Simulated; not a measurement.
Values are calculated unless marked as measured or tabulated.
Kinetic energies: the exact non-interacting value of the Kohn-Sham orbitals and orbital-free approximations, as 100 (|E| - |E exact|)/|E exact|, negative where the magnitude is too small. Species: Lu+ [Xe] 4f14 6s2; Mg+ [Ne] 3s1; Cm+ [Rn] 5f7 7s2; Sn4+ [Kr] 4d10; Sr2+ [Kr]. Level of theory: non-relativistic Kohn-Sham, exchange-only LDA, spin-polarised, spherical densities, point nucleus (a radial shooting solver on a logarithmic mesh with Libxc functionals). Every spin shell is full or empty, so the densities are truly spherical. Functionals are evaluated on that one density, not self-consistently.

| functional | Lu+ | Mg+ | Cm+ | Sn4+ | Sr2+ |
|---|---|---|---|---|---|
| exact (hartree) | 13840.8 | 198.010 | 28376.3 | 6011.99 | 3125.44 |
| Thomas-Fermi | -4.86 | -7.96 | -4.34 | -5.29 | -5.76 |
| von Weizsacker | -63.12 | -33.73 | -66.72 | -58.45 | -54.51 |
| TF + vW | +32.01 | +58.32 | +28.94 | +36.26 | +39.72 |
| TF + vW/9 | -0.77 | -0.59 | -0.64 | -0.68 | -0.71 |
| TF + vW/5 | +2.51 | +5.30 | +2.32 | +3.02 | +3.33 |
| APBEK | -0.02 | +0.17 | +0.06 | +0.12 | +0.12 |
| revAPBEK | +0.13 | +0.59 | +0.18 | +0.30 | +0.33 |
| Perdew 92 | -0.76 | -0.58 | -0.63 | -0.67 | -0.70 |
| Thakkar | -0.81 | -0.07 | -0.82 | -0.57 | -0.49 |
| Pearson | -0.94 | -2.02 | -0.77 | -0.92 | -1.03 |
| LKT | +16.59 | +34.10 | +14.86 | +19.19 | +21.31 |
| DePristo-Kress | -0.26 | -0.10 | -0.19 | -0.10 | -0.07 |
| Ernzerhof | -0.54 | +0.20 | -0.45 | -0.40 | -0.38 |

Time and hardware: 5 timed runs behind this needed 0.12 to 0.36 s of wall time each (median 0.2 s), on one thread (processor not recorded).
